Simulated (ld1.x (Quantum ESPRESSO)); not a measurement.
**Which change was made? (Fm, TM)**

fermium (Fm), norm-conserving Troullier–Martins (Kleinman–Bylander form), made with ld1.x (Quantum ESPRESSO) 7.5 (LDA (PZ), scalar-relativistic). Core [Xe] 4f14 5d10 6s2, reference 5f12 6p6 6d0 7s2 7p0. Waves: 7s (bound): rc 2.30 bohr; 6p (bound): rc 1.65 bohr; 5f (bound): rc 1.40 bohr; 6d (bound, empty): rc 0.70 bohr. Local part: the d channel. Core correction: Bessel-smoothed model core, default radius (core density twice the valence density).

Cutoffs, loose and tight: the cutoffs (Ry, on a coarse ladder) from which the occupation-weighted sum of valence levels, in a spherical-Bessel basis at the reference potential, stays within 10 and 1 mRy of its value at 400 Ry. They do not see the model core or the augmentation charge, which bear on the density cutoff. Test errors are all-electron minus pseudo excitation energies from the reference, over the configurations 5f12 6p6 6d0 7s1 7p0; 5f12 6p6 6d0 7s0 7p0; 5f11 6p6 6d0 7s0 7p0; 5f13 6p6 6d0 7s0 7p0; 5f12 6p6 6d0 7s1 7p1; 5f11 6p6 6d1 7s2 7p0; 5f12 6p6 6d0 7s0 7p1 (two spin-polarised tests are not counted in the largest error); variants that change the core or the reference have their own tests. The largest error is taken over the tests solved by every variant that gives reliable tests at all, those not shown here included: 5f11 6p6 6d0 7s0 7p0; 5f12 6p6 6d0 7s0 7p0; 5f12 6p6 6d0 7s1 7p0.

The base gives: outcome: generated; cutoff, loose: 160 Ry; cutoff, tight: 230 Ry; bound ghosts: s, d (extra level of the local part), p; largest test error (meV): -24.

On the changes marked as counting shells twice: ld1.x takes every shell without a wave as core, so the model core holds the marked electrons as well and exchange and correlation see them twice. This cancels in the reference configuration, but the file is broken for other ones, and its errors say nothing about a proper core correction.

(1) After one change the result is: outcome: generated; cutoff, loose: 200 Ry; cutoff, tight: 300 Ry; bound ghosts: none; largest test error (meV): -704. Which change was it?
A. wave 5f (bound): rc 1.40 bohr becomes 5f (bound): rc 1.88 bohr
B. core [Xe] 4f14 5d10, valence charge 22; reference 5f12 6s2 6p6 6d0 7s1.5 7p0; waves now 6p (bound): rc 1.45 bohr; 6d (bound): rc 4.05 bohr; 5f (bound): rc 1.05 bohr; 6s (bound): rc 1.50 bohr; local potential the s channel; core correction a·sin(br)/r model core inside 0.75 bohr (7s counted twice)
C. wave 6d (bound): rc 0.70 bohr becomes 6d (bound): rc 0.56 bohr
D. local potential all-electron potential smoothed inside 0.60 bohr (lloc = -1)

Answers

(1) B. The others give: wave 6d (bound): rc 0.70 bohr becomes 6d (bound): rc 0.56 bohr → outcome: generated; cutoff, loose: 160 Ry; cutoff, tight: 230 Ry; bound ghosts: s, p, d (extra level of the local part); largest test error (meV): +61 | wave 5f (bound): rc 1.40 bohr becomes 5f (bound): rc 1.88 bohr → outcome: generated; cutoff, loose: 110 Ry; cutoff, tight: 180 Ry; bound ghosts: s, d (extra level of the local part), p; largest test error (meV): -23 | local potential all-electron potential smoothed inside 0.60 bohr (lloc = -1) → outcome: generated; cutoff, loose: 160 Ry; cutoff, tight: 200 Ry; bound ghosts: s, p, d; largest test error (meV): -38.

Time and hardware: 5 timed runs behind this needed 2.9 to 4.7 s of wall time each (median 3.3 s), on one thread (processor not recorded).
